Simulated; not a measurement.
Consider the substitution at a C–Sn bond: `C=[CH][SnH2][Br]` + `[CH3][Zn][NH2]` → `C=C[NH][Zn][CH3]` + `[Br][SnH3]`.

Computed with an electronic-structure code on PBE0-D4/def2-TZVP structures; ΔE is electronic, products minus reactants. CCSD(T)/CBS is the MP2 limit (def2-TZVPP, def2-QZVPP) plus CCSD(T) − MP2 in def2-TZVPP, frozen cores. Functionals use def2-TZVPP. B3LYP here is the variant with VWN-RPA as its local correlation; programs differ in this. HSE06 is defined as in plane-wave codes. Elements past krypton have def2 core potentials. For Br, Sn outer-core shells are correlated without core-valence functions, which leaves a few kJ/mol of doubt a bond. Scalar relativity is left out up to krypton. Each species was taken in one conformer, which may not be the lowest.

`C=[CH][SnH2][Br]`:

Cartesian coordinates in Å:
```
C -1.090 0.503 1.119
C -0.250 -0.464 0.776
Sn 0.923 -0.383 -0.985
Br 0.325 1.774 -2.072
H -1.223 1.394 0.511
H -1.685 0.443 2.027
H -0.147 -1.340 1.413
H 2.600 -0.319 -0.681
H 0.546 -1.608 -2.109
```

`[CH3][Zn][NH2]`:

Cartesian coordinates in Å:
```
C -1.287 -0.564 0.822
Zn 0.237 0.127 -0.133
N 1.682 0.875 -0.953
H -0.987 -0.949 1.799
H -1.764 -1.376 0.269
H -2.031 0.220 0.985
H 1.577 1.264 -1.879
H 2.573 0.402 -0.909
```

`C=C[NH][Zn][CH3]`:

```xyz
12

C    -1.434   -1.544    0.781
C    -0.692   -0.859    1.659
N     0.234    0.115    1.378
Zn    0.668    0.710   -0.305
C     1.146    1.360   -2.051
H    -2.135   -2.293    1.119
H    -1.363   -1.377   -0.292
H    -0.818   -1.081    2.719
H     0.674    0.494    2.199
H     1.686    2.307   -1.979
H     1.783    0.643   -2.572
H     0.251    1.525   -2.655
```

`[Br][SnH3]`:

```xyz
5

Br   -0.272    1.349   -1.811
Sn    0.025   -0.124    0.166
H    -1.067   -1.413   -0.027
H    -0.331    0.826    1.530
H     1.645   -0.639    0.141
```

```csv
level,ΔE (kcal/mol)
B97M-V,0.3
B3LYP-D4,2.0
HSE06,1.1
CAM-B3LYP,1.2
LC-ωPBE,1.8
HF/def2-SVP,-4.7
HF/CBS(def2),0.9
CCSD/CBS(def2),6.1
```

Problem. What does CCSD(T)/CBS give? (Best estimate.)

Solution. The program gave: +6.5 kcal/mol. The listed levels differ from it by -6.2, -4.5, -5.4, -5.3, -4.7, -11.2, -5.6, -0.4 kcal/mol.

Largest T1 diagnostic among the species: 0.014.

Leaving LDA and LC-ωPBE aside and taking each functional with its dispersion term where it has one, the values, not all of them listed here, spread over 2.9 kcal/mol, from B97M-V to ωB97M-V. LDA lies −2.8 kcal/mol from PBE without D4. At CCSD(T), def2-SVP lies −9.2 kcal/mol from the extrapolated value and def2-TZVPP −1.5 kcal/mol. In def2-TZVPP, CCSD(T) changes the Hartree–Fock value by +4.0 kcal/mol (the triples alone add +0.3 kcal/mol) and MP2 by +5.2 kcal/mol.

Wall times of runs on species here (5 to 12 atoms): PBE0-D4/def2-TZVPP single point (4 runs), 1.3 to 3.6 s each; B3LYP-D4/def2-TZVPP single point (4 runs), 2 to 6.5 s each; B97M-V/def2-TZVPP single point (4 runs), 4.4 to 11 s each; wB97M-V/def2-TZVPP single point (4 runs), 5.5 to 15 s each; PBE0-D4/def2-TZVP relaxation (4 runs), 10 to 94 s each; PBE0-D4/def2-TZVP vibrational analysis (4 runs), 31 s to 3 min each. They ran on 2 to 4 threads of Arm Neoverse V2 (where recorded). Some hosts were shared, so the times are rough. The program was a development build.
